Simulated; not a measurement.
Consider the redistribution: `F[CH]([SiH3])[AlH][SiH3]` + `SS[SiH]1CO1` → `[SiH3]S[SiH]1CO1` + `F[CH]([SiH3])[AlH][SH]`.

Gas-phase electronic energies from the program, PBE0-D4/def2-TZVP geometries. CCSD(T)/CBS adds triple-zeta CCSD(T) − MP2 to the extrapolated MP2 energy (def2 sets, frozen cores). One conformer a species, not always the lowest.

```
                   species  CCSD(T)/CBS(def2) energy (Eh)
`F[CH]([SiH3])[AlH][SiH3]`                     -962.78427
             `SS[SiH]1CO1`                    -1200.26782
        `[SiH3]S[SiH]1CO1`                    -1092.79697
  `F[CH]([SiH3])[AlH][SH]`                    -1070.33984
```

**Question.** Work out ΔE.

**Answer.** ΔE = (-1092.79697) + (-1070.33984) − (-962.78427) − (-1200.26782) = -0.08472 Eh = -53.2 kcal/mol.

Largest T1 diagnostic among the species: 0.014.

From PBE to PBE0 (25 % exact exchange), in def2-TZVPP and without D4, ΔE moves by −2.6 kcal/mol.

Wall-clock time of a run on species here: PBE0-D4/def2-TZVP vibrational analysis, 2.8 min. It ran on 4 threads (processor not recorded). Development build of the program.
